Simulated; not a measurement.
All-electron atom: Th III in [Xe] 4f14 5d10 5f1 6s1.75 6p6 6d1.25 (fractional occupations, a model configuration).

Method: Dirac Kohn-Sham, BP86, spin-unpolarised, spherical densities, point nucleus; open shells fill j = l - 1/2 first; computed with a radial shooting solver on a logarithmic mesh with Libxc functionals.

Energy parts (eV):
total: -722141.50
kinetic: 875967.20
electron-nucleus: -1854906.91
Hartree: 269373.97
exchange-correlation: -12575.76

Orbitals (lengths in bohr, moments of r in powers of bohr):
orbital  occ.  eigenvalue (eV)       <r^4>
1s1/2       2        -109838.3   2.194e-07
2s1/2       2        -20351.72  0.00003014
2p1/2       2        -19607.01  0.00001737
2p3/2       4        -16170.91  0.00003170
3s1/2       2        -5106.202    0.001074
3p1/2       2        -4768.785   0.0009159
3p3/2       4        -3981.778    0.001421
3d3/2       4        -3444.723   0.0009055
3d5/2       6        -3283.349    0.001028
4s1/2       2        -1290.374     0.02212
4p1/2       2        -1139.577     0.02270
4p3/2       4        -936.7769     0.03397
4d3/2       4        -695.8062     0.03627
4d5/2       6        -658.3260     0.04062
4f5/2       6        -342.3344     0.04572
4f7/2       8        -332.7810     0.04834
5s1/2       2        -291.1725      0.4176
5p1/2       2        -233.8685      0.5108
5p3/2       4        -187.4773      0.7730
5d3/2       4        -103.9527       1.387
5d5/2       6         -97.1652       1.573
5f5/2       1         -14.5431       22.73
5f7/2       0         -13.9311       25.63
6s1/2    1.75         -56.3406       10.29
6p1/2       2         -40.1039       16.81
6p3/2       4         -32.5062       27.27
6d3/2    1.25         -14.4087       122.0
6d5/2       0         -13.7915       139.5
7s1/2       0         -14.4684       296.9
7p1/2       0         -10.7201       581.2
7p3/2       0          -9.4750       873.5

The highest occupied level is 6d3/2 at -14.409 eV. The configuration is held as typed, so some empty levels lie below it. Summed over all electrons, <r^2> = 63.44 bohr^2, which gives a Langevin (diamagnetic) susceptibility term of -50.2 x 10^-6 cm^3/mol.

Run on one thread of a shared host, so times are rough (Arm Neoverse V2): 0.23 s of CPU time, 0.23 s wall, 15 iterations on 2626 mesh points.
